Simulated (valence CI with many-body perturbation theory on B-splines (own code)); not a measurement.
Values are calculated unless marked as measured or tabulated.
# Sensitivity of CI+MBPT for Ru22+

Method: configuration interaction combined with many-body perturbation theory (CI+MBPT): four valence electrons over a frozen Dirac-Fock core [Ar], radial functions for each j: 6 s, 6 p, 5 d, 5 f, 1 g, with the one-electron correlation potential Σ1 (screened to all orders), the two-electron term Σ2, the three-electron term Σ3, Breit, model QED; selected single and double excitations, second order for the rest, scaled by the run's own slope (own B-spline code, finite nucleus).

No measured levels were compared; by estimate terms of the open shell hold to 2 to 4 % of their energy, and close levels can change places. Only levels of the ground parity were solved; by the run's estimate the other parity begins above the list, which can be wrong where configurations are misplaced.

The reference run has the lowest level 3d4 5D_0 and an ionisation energy of 1048.03 eV. Its largest variational space holds 8055 state functions.

Names give the largest LS component (configuration and term), which can be under half, so a name can repeat, a term be missing and a line seem to break the LS rules; names also repeat where a configuration has a term twice.

Changed runs:
A. selection threshold (hartree) 2e-08 → 1e-06; natural orbitals for correlation on → off
B. correlating orbitals by l 3 3 3 3 1 → 4 3 2 3 0; core polarisation of operators on → off
C. lowest core n in screening and Σ2 1 → 4
D. correlating orbitals by l 3 3 3 3 1 → 0 0 0 0 0 (bad on purpose)

Excitation energies of the reference run in cm⁻¹, and shifts in cm⁻¹:

| Level | Reference | A | B | D |
| --- | --- | --- | --- | --- |
| 3d4 5D_1 | 15544 | -460 | -87 | -546 |
| 3d4 5D_2 | 30040 | -628 | -110 | -746 |
| 3d4 5D_3 | 42098 | -590 | -88 | -703 |
| 3d4 5D_4 | 51066 | -337 | -14 | -408 |
| 3d4 3P_0 | 82032 | +1246 | +266 | +1483 |
| 3d4 3H_4 | 90701 | +869 | +492 | +974 |
| 3d4 3G_3 | 109088 | +1233 | +561 | +1425 |
| 3d4 3H_5 | 111903 | +761 | +577 | +825 |
| 3d4 3P_1 | 112515 | +1507 | +472 | +1767 |
| 3d4 3F_2 | 113308 | +1664 | +612 | +1937 |
| 3d4 3H_6 | 120852 | +818 | +638 | +874 |
| 3d4 3G_4 | 131888 | +988 | +557 | +1114 |
| Ionisation energy (eV) | 1048.03 | -0.24 | -0.047 | -0.19 |

Run C: It gave no result: the setting left no core shell for the response of the core. The program said: "need at least one array to concatenate".

Cost: 5 timed runs behind this (1 unconverged or failed) lasted 8.6 to 17 s of wall time each (median 14 s), on one thread of Arm Neoverse V2. The hosts were shared with other jobs, which can slow a run.
